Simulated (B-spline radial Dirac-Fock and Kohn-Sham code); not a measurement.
How the binding energies of Pu add up

System: the free plutonium atom, configuration [Rn] 5f7 7s1 (an excited configuration); nuclear rms radius 5.8948 fm (A = 244).

Calculated with a radial finite-basis atomic code, using Dirac-Fock (average of configuration) total-energy differences with a finite nucleus, the Breit interaction including its frequency dependence, and self-energy and vacuum-polarisation corrections. No correlation. Energies are counted from the vacuum level. Subshells whose hole state is unreliable or did not converge are left out.

All terms are in eV, carry their sign (relaxation lowers the binding energy) and add up to the binding energy; ⟨r⟩ is the mean radius of the orbital in the initial state.

| subshell | −ε (Koopmans) | relaxation | Breit | self-energy | vacuum polarisation | binding energy | ⟨r⟩ (bohr) |
| --- | --- | --- | --- | --- | --- | --- | --- |
| K | 122683.2 | -110.48 | -517.40 | -372.67 | 95.98 | 121778.6 | 0.013 |
| L1 | 23289.6 | -67.98 | -64.91 | -61.82 | 15.40 | 23110.3 | 0.055 |
| L2 | 22449.0 | -73.91 | -107.45 | -6.06 | 1.95 | 22263.6 | 0.044 |
| L3 | 18183.1 | -67.46 | -56.42 | -5.72 | -0.45 | 18053.1 | 0.055 |
| M1 | 6002.0 | -40.68 | -12.97 | -14.54 | 3.62 | 5937.4 | 0.142 |
| M2 | 5619.8 | -42.32 | -21.86 | -1.81 | 0.51 | 5554.3 | 0.134 |
| M3 | 4621.4 | -38.73 | -10.70 | -1.54 | -0.14 | 4570.3 | 0.152 |
| M4 | 4021.9 | -42.51 | -9.54 | 0.89 | -0.16 | 3970.6 | 0.131 |
| M5 | 3823.3 | -41.34 | -6.30 | 0.39 | -0.15 | 3775.9 | 0.137 |
| N1 | 1590.4 | -21.31 | -3.03 | -3.90 | 0.98 | 1563.1 | 0.309 |
| N2 | 1415.7 | -21.49 | -5.20 | -0.42 | 0.13 | 1388.8 | 0.307 |
| N3 | 1149.4 | -19.57 | -2.19 | -0.35 | -0.05 | 1127.2 | 0.343 |
| N4 | 871.0 | -19.89 | -1.64 | 0.26 | -0.05 | 849.7 | 0.339 |
| N5 | 822.0 | -19.33 | -0.86 | 0.14 | -0.05 | 801.9 | 0.350 |
| N6 | 455.1 | -20.24 | -0.07 | 0.23 | -0.04 | 434.9 | 0.337 |
| N7 | 442.2 | -19.92 | 0.27 | 0.18 | -0.03 | 422.7 | 0.343 |
| O1 | 366.1 | -10.82 | -0.70 | -0.98 | 0.25 | 353.9 | 0.644 |
| O2 | 294.9 | -10.43 | -1.15 | -0.08 | 0.03 | 283.3 | 0.669 |
| O3 | 230.7 | -9.27 | -0.42 | -0.07 | -0.01 | 220.9 | 0.745 |
| O4 | 123.4 | -8.20 | -0.22 | 0.07 | -0.01 | 115.0 | 0.833 |
| O5 | 113.4 | -7.76 | -0.07 | 0.04 | -0.01 | 105.6 | 0.861 |
| P2 | 33.07 | -2.93 | -0.19 | -0.01 | 0.00 | 29.94 | 1.627 |
| P3 | 22.50 | -2.16 | -0.06 | 0.00 | 0.00 | 20.27 | 1.897 |
| Q1 | 4.43 | -0.09 | -0.01 | -0.01 | 0.00 | 4.32 | 4.919 |

For the deepest level, K (1s), the Breit terms make up -0.425 % of the binding energy, QED -0.227 % and orbital relaxation -0.091 %.

Spin-orbit splittings: 2p 4210.5 eV, 3p 984.0 eV, 3d 194.8 eV, 4p 261.6 eV, 4d 47.78 eV, 4f 12.25 eV, 5p 62.37 eV, 5d 9.36 eV.
